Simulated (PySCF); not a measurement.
Isomers of C3H3Cl2FSi, mass 155.937 u with the commonest isotopes. Method used: B3LYP/def2-SVPD in PySCF (dipole) on a GFN2-xTB geometry, gas phase. One conformer each, none proved a minimum here; rigid rotors.

Question: Order these by rotational constant C, largest first.
A. `[CH:1]#[C:2][SiH2:3][C:4]([F:5])([Cl:6])[Cl:7]` with C2–Si3–C4–F5 180°
B. `[F:1][C@@H:2]1[CH:3]=[C:4]1[SiH:5]([Cl:6])[Cl:7]` with C3–C4–Si5–Cl6 -4°
C. `CC#C[Si](F)(Cl)Cl`
D. `[CH:1]#[C:2][Si@H:3]([F:4])[CH:5]([Cl:6])[Cl:7]` with C2–Si3–C5–Cl6 -59°
E. `FC(Cl)(Cl)C#C[SiH3]`

Answer: A (1045 MHz), C (744.3 MHz), D (726.9 MHz), B (687.6 MHz), E (617.3 MHz).

Question: Order these by rotational constant B, largest first.
A. `[F:1][C@@H:2]1[CH:3]=[C:4]1[SiH:5]([Cl:6])[Cl:7]` with C3–C4–Si5–Cl6 -4°
B. `FC(Cl)(Cl)C#C[SiH3]`
C. `[CH:1]#[C:2][Si@H:3]([F:4])[CH:5]([Cl:6])[Cl:7]` with C2–Si3–C5–Cl6 -59°

Answer: C (1101 MHz), A (876.3 MHz), B (687.4 MHz).

Question: Order these by rotational constant A, smallest first.
A. `[SiH3]C#CC(F)(Cl)Cl`
B. `[CH:1]#[C:2][Si@H:3]([F:4])[CH:5]([Cl:6])[Cl:7]` with C2–Si3–C5–Cl6 -59°
C. `[CH:1]#[C:2][SiH2:3][C:4]([F:5])([Cl:6])[Cl:7]` with C2–Si3–C4–F5 180°
D. `[F:1][C@@H:2]1[CH:3]=[C:4]1[SiH:5]([Cl:6])[Cl:7]` with C3–C4–Si5–Cl6 -4°

Answer: C (1804 MHz), B (1881 MHz), D (2052 MHz), A (2284 MHz).

| SMILES | point group | Ia (u·Å²) | Ib (u·Å²) | Ic (u·Å²) | κ | μa (D) | μb (D) | μc (D) |
| --- | --- | --- | --- | --- | --- | --- | --- | --- |
| C#C[Si@H](F)C(Cl)Cl | C1 | 268.70 | 459.06 | 695.27 | -0.35 | 1.93 | 1.14 | 0.20 |
| F[C@@H]1C=C1[SiH](Cl)Cl | C1 | 246.25 | 576.73 | 734.99 | -0.72 | 0.20 | 0.25 | 1.16 |
| FC(Cl)(Cl)C#C[SiH3] | near Cs | 221.29 | 735.18 | 818.64 | -0.92 | 2.54 | 0.00 | 0.47 |
| C#C[SiH2]C(F)(Cl)Cl | Cs | 280.20 | 463.65 | 483.51 | -0.88 | 2.34 | 0.00 | 0.49 |
| CC#C[Si](F)(Cl)Cl | near Cs | 280.75 | 567.51 | 679.04 | -0.72 | 3.19 | 0.01 | 1.12 |

Time and hardware: 5 timed runs behind this (TDDFT B3LYP/def2-SVPD; inputs of 10 atoms) needed 30 to 38 s of wall time each (median 34 s), on one thread of Arm Neoverse V1 or Arm Neoverse V2. The hosts were shared with other jobs.
